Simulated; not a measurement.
**Energy profile**

The step: CH₅BFNS ([CH3][NH][B]([F])[SH]) → CH₅N ([CH3][NH2]) + BSF (still joined by a long B–N bond); bonds formed: N2–H5; bonds broken: S4–H5; bonds weakened to dative contacts: B1–N2 (atoms numbered as in the saddle structure below).

B1  (-0.624, 0.164, 1.206)
N2  (0.505, 0.029, 0.184)
C3  (0.162, -0.436, -1.159)
S4  (-0.639, 1.852, 1.671)
H5  (0.439, 1.351, 0.558)
F6  (-1.368, -0.883, 1.526)
H7  (1.325, -0.448, 0.547)
H8  (-0.206, -1.466, -1.156)
H9  (1.029, -0.369, -1.816)
H10  (-0.623, 0.208, -1.561)
(Å)

Electronic energies by CCSD(T) at an estimated basis limit (MP2 extrapolated from triple and quadruple zeta, plus CCSD(T) − MP2 in triple zeta), on PBE0-D4/def2-TZVP structures; CH₅BFNS, singlet; no counterpoise correction. Computed with an electronic-structure code (basis: def2-TZVPP and def2-QZVPP); correlated methods freeze the cores. Extrapolation: Hartree–Fock as exp(−7.88 √X), correlation as X^−2.97.

Question: Give the profile in kJ/mol, counted from the start structure. (To be estimated.)

Answer: By the calculation:
```
                                                                                                                        point  kJ/mol
                                                                                                              start structure     0.0
                                                                                                                       saddle   176.8
                                                                                                                end structure    85.6
separated: BSF (linked as [F][B][S]; B1, S4, F6; singlet) + CH₅N (linked as [CH3][NH2]; N2, C3, H5, H7, H8, H9, H10; singlet)   189.0
```

No T1 diagnostic of these runs exceeds 0.016.

For scale, one of the runs: CCSD(T)/def2-TZVPP, 236 basis functions, launched by `dft run in.yaml --threads 4 --pin off --events-out ev --progress --plain --max-ram 9574MiB`. Hardware: 4 CPU threads of an Intel Xeon, shared host. Wall time 2.2 min; peak host memory 4.5 GiB.
